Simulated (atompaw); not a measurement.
## platinum (Pt): variants of one PAW (atompaw) potential

Base potential:

```json
{
  "Element": "platinum (Pt)",
  "Generator": "atompaw 4.2.0.5",
  "Type": "PAW",
  "Functional": "LDA (PW92)",
  "Relativity": "scalar-relativistic",
  "Frozen core": "[Kr] 4d10 4f14",
  "Valence charge": "18",
  "Reference configuration": "5s2 5p6 5d9 6s0.5 6p0.5",
  "Partial waves": "5s (bound): rc 1.40 bohr; 6s (bound): rc 1.95 bohr; 5p (bound): rc 1.35 bohr; 6p (bound): rc 1.70 bohr; 5d (bound): rc 1.95 bohr; 5d channel at 1.25 Ry: rc 1.30 bohr",
  "Local potential": "troulliermartins scheme with l = 3 at 0 Ry, radius 1.60 bohr",
  "Core correction": "smooth core density matched at 1.10 bohr",
  "Augmentation charge": "besselshape compensation charge, radius 1.85 bohr; PAW radius 1.95 bohr; waves and projectors: custom polynom2 7 10 vanderbiltortho"
}
```

Cutoffs, loose and tight: the cutoffs (Ry, on a coarse ladder) from which the occupation-weighted sum of valence levels, in a spherical-Bessel basis at the reference potential, stays within 10 and 1 mRy of its value at 400 Ry. They see the waves, projectors and local potential, not the compensation charge or the core. A dash means not determined.

A true bound ghost makes a file unfit for plane-wave use even where its test errors are small: the radial tests pick states by their node count and pass the ghost by.

```tsv
change	outcome	cutoff, loose	cutoff, tight	bound ghosts
base	generated	80 Ry	260 Ry	none
wave 5d channel at 1.25 Ry: rc 1.30 bohr becomes 5d channel at -0.4 Ry: rc 1.30 bohr	failed: atompaw: The overlap operator has at least one negative eigenvalue!	–	–	–
wave 5d channel at 1.25 Ry: rc 1.30 bohr becomes 5d channel at -0.31 Ry: rc 1.30 bohr	failed: atompaw: The overlap operator has at least one negative eigenvalue!	–	–	–
wave 5d channel at 1.25 Ry: rc 1.30 bohr becomes 5d channel at -0.23 Ry: rc 1.30 bohr	failed: atompaw: The overlap operator has at least one negative eigenvalue!	–	–	–
wave 5d channel at 1.25 Ry: rc 1.30 bohr becomes 5d channel at -0.07 Ry: rc 1.30 bohr	failed: atompaw: The overlap operator has at least one negative eigenvalue!	–	–	–
wave 5d channel at 1.25 Ry: rc 1.30 bohr becomes 5d channel at 0.26 Ry: rc 1.30 bohr	failed: atompaw: The overlap operator has at least one negative eigenvalue!	–	–	–
wave 5d channel at 1.25 Ry: rc 1.30 bohr becomes 5d channel at 0.89 Ry: rc 1.30 bohr	failed: atompaw: The overlap operator has at least one negative eigenvalue!	–	–	–
wave 5d channel at 1.25 Ry: rc 1.30 bohr becomes 5d channel at 1.8 Ry: rc 1.30 bohr	generated	80 Ry	260 Ry	none
wave 5d channel at 1.25 Ry: rc 1.30 bohr becomes 5d channel at 3.24 Ry: rc 1.30 bohr	generated	80 Ry	260 Ry	none
wave 5d channel at 1.25 Ry: rc 1.30 bohr becomes 5d channel at 5.72 Ry: rc 1.30 bohr	generated	80 Ry	260 Ry	d
wave 5d channel at 1.25 Ry: rc 1.30 bohr becomes 5d channel at 9.32 Ry: rc 1.30 bohr	generated	80 Ry	260 Ry	d
```

Timing: 11 timed runs behind this (6 unconverged or failed) lasted 13 to 22 s of wall time each (median 15 s), on one thread (processor not recorded).
